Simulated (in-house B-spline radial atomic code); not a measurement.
# PBE0 excitations of Rf⁴⁺

Method: PBE0. Computed with an all-electron radial atomic-structure program (B-spline basis): linear response of the closed shell [Rn] 5f14 with the functional's adiabatic kernel; scalar-relativistic (spin-free one-electron X2C), finite nucleus, no spin-orbit coupling, no double excitations, S, P, D and F terms only; shells from n = 4 respond. Only terms of natural parity with L up to 3 were computed.

Spin-orbit coupling is strong here, so these LS terms don't match observed levels.

Command:
```bash
python run_td.py task.json out
```
Settings (radii: box in bohr, nucleus in fm):
```
Z                        104
electrons                100
configuration            [Rn] 5f14
hamiltonian              x2c
method                   pbe0
box_radius               19.1
rms_radius               5.95324
intervals                70
```

Run time, properties included: 15 s on 1 thread of Arm Neoverse N1, on a shared host.

The lowest states, in the order of their Tamm-Dancoff energies; the method's threshold (minus the highest occupied level) is 58.80 eV. Labels give the largest channel, * marks a mixed state, and oscillator strengths are full-response dipole values. Semilocal kernels can invert the small singlet-triplet splittings of Rydberg terms. Energies in eV:

```csv
state,full response,Tamm-Dancoff,oscillator strength
5f → 6d 3P,19.725,19.797,-
5f → 6d 3F,20.399,20.435,-
5f → 6d 1F,21.067,21.075,-
5f → 7s 3F,21.208,21.214,-
5f → 7s 1F,21.416,21.424,-
5f → 6d 1P,?,?,?
5f → 7p 3D,31.00,31.00,-
5f → 7p 1D,31.34,31.35,-
6p → 6d 3P,34.85,34.93,-
6p → 6d 3F,35.47,35.54,-
6p → 7s 3P,36.80,36.81,-
6p → 6d 1F,?,?,-
6p → 7s 1P,37.21,37.24,0.32
5f → 8s 3F,40.26,40.26,-
5f → 8s 1F,40.31,40.31,-
```

Question: Where does 6p → 6d 1F lie?

Answer: At 37.09 eV in full response, 37.12 eV in Tamm-Dancoff.

Question: Where does 5f → 6d 1P lie?

Answer: At 22.315 eV in full response, 22.622 eV in Tamm-Dancoff, oscillator strength 0.353.

Question: How large is the singlet-triplet splitting of 5f → 6d (F terms) in Tamm-Dancoff?

Answer: 0.64 eV, from the unrounded values.

Question: What polarisabilities and dispersion coefficient does the method give?

Answer: Dipole 4.455 bohr³, quadrupole 7.161 bohr⁵, C6 28.46 hartree·bohr⁶ for two such species.
